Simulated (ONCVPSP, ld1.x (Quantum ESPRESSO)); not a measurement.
# Hardness and transferability of assorted potentials

Generated with ld1.x 7.5 (TM, RRKJ, ultrasoft, PAW), atompaw 4.2 or ONCVPSP 4.0.1. The cutoff is in Ry: for ld1.x and atompaw files where the sum of valence levels is converged to 10 mRy in a Bessel basis, for ONCV files where the hardest occupied wave has 1 mHa per electron of residual kinetic energy. The error is the largest all-electron minus pseudo excitation energy over each file’s own four to seven test configurations (ionisations up to +4, promotions, holes and added fractions of an electron), all of which were solved. The labels leave out finer settings (local radius, basis sizes, second energies), which also bear on the numbers. Spin-polarised tests are not counted. The rows are a selection from randomly drawn settings: files with unsolved tests, undetermined cutoffs or missed reference levels are left out.

A true bound ghost makes a file unfit for plane-wave use even where its test errors are small: the radial tests pick states by their node count and pass the ghost by.

```tsv
element	potential	cutoff (Ry)	largest error (meV)	bound ghosts
Ti	ONCV, PBE, scalar-relativistic, rc 1.80/1.05/1.70 (spd), local smoothed, core correction yes, reference 3s2 3p6 3d2 4s2, qcut 8.8/9/8.5, projectors 2/2/2	61	+44	none
In	TM, PBEsol, fully relativistic, rc 1.75/2.90/1.85 (spd), local smoothed, core correction yes, reference 4d10 5s2 5p0	70	-209	none
La	ONCV, LDA (Perdew-Zunger), scalar-relativistic, rc 2.80/2.65/1.25/2.90 (spdf), local smoothed, core correction yes, reference 4d10 5s2 5p6 5d1 6s0.5, qcut 4.9/5.3/13.5/4.2, projectors 2/2/2/2	134	-93	none
Tb	PAW, LDA (PZ), scalar-relativistic, rc 2.10/2.20/2.05 (spd), local smoothed, core correction yes, reference 5s2 5p6 5d1.5 6s1.5 6p0	18	-359	none
Bi	TM, PBE, fully relativistic, rc 2.05/2.45 (sp), local s, core correction yes, reference 6s2 6p3	25	-256	none
Rn	TM semilocal, PBE, scalar-relativistic, rc 1.75/1.75/1.55 (spd), local s, core correction yes, reference 6s2 6p6	40	-191	d
Cf	PAW, PBE, scalar-relativistic, rc 1.90/2.30/2.25 (spd), local smoothed, core correction yes, reference 6s2 6p6 6d1 7s2 7p0	18	-599	none
```

Problem. Fill in the row for Ti: ONCV, PBE, scalar-relativistic, rc 1.35/1.30/1.65 (spd), local smoothed, core correction yes, reference 3s2 3p6 3d2 4s1.5, qcut 7.6/13.4/8.8, projectors 2/2/1.

Solution. cutoff 73 Ry, largest error +1.6 meV, bound ghosts: none.

Cost: 8 timed runs behind this took 2.7 to 5.4 s of wall time each (median 3.7 s), on one thread (processor not recorded).
